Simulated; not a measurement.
Consider the isomerisation: `OCCCCCCO` → `CCCC(OC)OC`.

Gas-phase electronic energies from the program, PBE0-D4/def2-TZVP geometries. CCSD(T)/CBS adds triple-zeta CCSD(T) − MP2 to the extrapolated MP2 energy (def2 sets, frozen cores). Each species was taken in one conformer, which may not be the lowest.

`OCCCCCCO`:

Cartesian coordinates in Å:
```
O 2.612 -2.996 0.182
C 2.291 -1.773 0.809
C 1.248 -0.970 0.057
C 0.953 0.364 0.723
C -0.016 1.250 -0.049
C -1.419 0.677 -0.179
C -2.372 1.634 -0.867
O -3.691 1.139 -0.958
H 1.813 -3.526 0.131
H 3.229 -1.212 0.858
H 1.960 -1.936 1.845
H 1.600 -0.810 -0.968
H 0.329 -1.566 -0.015
H 1.896 0.907 0.857
H 0.558 0.191 1.732
H 0.393 1.447 -1.047
H -0.078 2.223 0.451
H -1.820 0.433 0.811
H -1.391 -0.262 -0.747
H -2.444 2.563 -0.295
H -1.981 1.899 -1.861
H -3.671 0.325 -1.468
```

`CCCC(OC)OC`:

Z-matrix (Å, degrees):
```
C
C 1 1.519
H 1 1.092 2 111.5
H 1 1.093 2 111.0 3 120.1
H 1 1.094 2 111.3 3 -120.3
C 2 1.519 1 112.5 3 180.0
H 2 1.093 1 110.0 3 -58.3
H 2 1.097 1 109.6 3 58.2
C 6 1.513 2 113.5 1 -179.6
H 6 1.095 2 110.7 1 59.7
H 6 1.095 2 109.9 1 -58.2
O 9 1.383 6 108.1 2 -65.8
O 9 1.410 6 111.8 2 174.8
H 9 1.109 6 110.6 2 54.4
C 12 1.407 9 113.9 6 172.2
C 13 1.401 9 114.2 6 -86.7
H 15 1.099 12 111.0 9 -57.2
H 15 1.090 12 107.0 9 -176.0
H 15 1.093 12 111.5 9 64.4
H 16 1.090 13 107.3 9 -175.4
H 16 1.099 13 111.5 9 -56.3
H 16 1.098 13 112.4 9 65.6
```

| species | CCSD(T)/CBS(def2) energy (Eh) |
| --- | --- |
| `OCCCCCCO` | -387.08832 |
| `CCCC(OC)OC` | -387.07192 |

Problem. Work out ΔE.

Solution. ΔE = (-387.07192) − (-387.08832) = 0.01640 Eh = +43.1 kJ/mol.

Largest T1 diagnostic among the species: 0.010.

From r2SCAN to r2SCAN0 (25 % exact exchange), in def2-TZVPP and without D4, ΔE moves by +5.1 kJ/mol. Leaving LDA and LC-ωPBE aside and taking each functional with its dispersion term where it has one, the values, not all of them listed here, spread over 18.1 kJ/mol, from BLYP-D4 to PBE-QIDH. LDA lies −5.8 kJ/mol from PBE without D4.

Wall-clock times of runs on species here (22 atoms): BLYP-D4/def2-TZVPP single point (2 runs), 2.8 to 4.2 s each; PBE0-D4/def2-TZVPP single point (2 runs), 3.8 to 5.5 s each; LC-wPBE/def2-TZVPP single point (2 runs), 3.6 to 6 s each; PBE0-D4/def2-TZVP relaxation (2 runs), 23 to 34 s each; CCSD(T)/def2-TZVPP single point (2 runs), 43 to 59 s each. They ran on one NVIDIA H100 GPU, with 2 threads of AMD EPYC 7R13. The hosts and some GPUs were shared with other jobs. The program was a development build.
